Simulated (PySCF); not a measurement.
GeFCl₂Br, SMILES [F][Ge]([Cl])([Cl])[Br].

Coordinates come from a B3LYP-D3(BJ)/def2-SVP optimisation.

Two levels are set side by side: PBE/def2-TZVP (PySCF) and ωB97X/def2-TZVP (PySCF). Same geometry, gas phase. Differences are taken from unrounded values.

```tsv
quantity	PBE
orbital gap (eV)	4.47
highest occupied level (eV)	-7.98
lowest empty level (eV)	-3.51
dipole moment (D)	1.00
mean polarisability (bohr³)	72.4
```

Task: These are the PBE values. What does ωB97X give? (Estimate from the structure and the level; the computed values follow.)

Result: 
| quantity | ωB97X | PBE minus ωB97X |
|---|---|---|
| orbital gap (eV) | 11.27 | -6.80 |
| highest occupied level (eV) | -11.73 | 3.75 |
| lowest empty level (eV) | -0.46 | -3.05 |
| dipole moment (D) | 1.09 | -0.09 |
| mean polarisability (bohr³) | 68.7 | 3.7 |

PBE's occupied levels lie high since its potential decays too fast outside the molecule; exact exchange lowers them and widens the gap. Loosely held outer electrons make PBE densities more polarisable. Differences between two approximate levels are no errors against the true value.

Rough cost on one machine, each run with all the roots and properties that it gave: ωB97X against PBE within a factor of 2.
